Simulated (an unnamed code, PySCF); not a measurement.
Al2(mu-H)2(Cl)4 (Al₂Cl₄H₂), SMILES [Cl][AlH][Cl].[Cl][AlH][Cl] (of the two monomers; the molecule is their bridged dimer), neutral, multiplicity 1.

The structure is a stationary point at B3LYP-D3(BJ)/def2-SVP. The isomer is the one that the SMILES or the coordinates give; other isomers of the formula were not compared.

Vertical ionisation energy (IE) and electron affinity (EA) in eV. Rows of orbital energies are one-electron estimates. Where ΔSCF, EOM or ADC give a negative EA the extra electron is unbound and the value depends on the basis.

| level | IE | EA |
|---|---|---|
| −ε(HOMO), −ε(LUMO), CAM-B3LYP/def2-TZVP (PySCF) | 10.84 | 0.73 |
| −ε(HOMO), −ε(LUMO), PBE/def2-TZVP (PySCF) | … | … |
| ΔSCF, CAM-B3LYP/def2-SVPD (unnamed code), final states of multiplicity 2 and 2 | 11.69 | 0.34 |
| ΔSCF, PBE/def2-SVPD (unnamed code), final states of multiplicity 2 and 2 | 10.53 | 0.67 |

Q: Fill in the missing entries. (Estimate from the structure and the level; the computed values follow.)

A: 
- −ε(HOMO), −ε(LUMO), PBE/def2-TZVP (PySCF), IE: 8.10
- −ε(HOMO), −ε(LUMO), PBE/def2-TZVP (PySCF), EA: 2.63

Q: What vertical singlet–triplet gap does ΔSCF give with CAM-B3LYP/def2-SVPD (unnamed code) and with PBE/def2-SVPD (unnamed code)? (The exact figures need the calculation; the answer reports its results.)

A: 6.62 and 5.30 eV (triplet above singlet where positive).
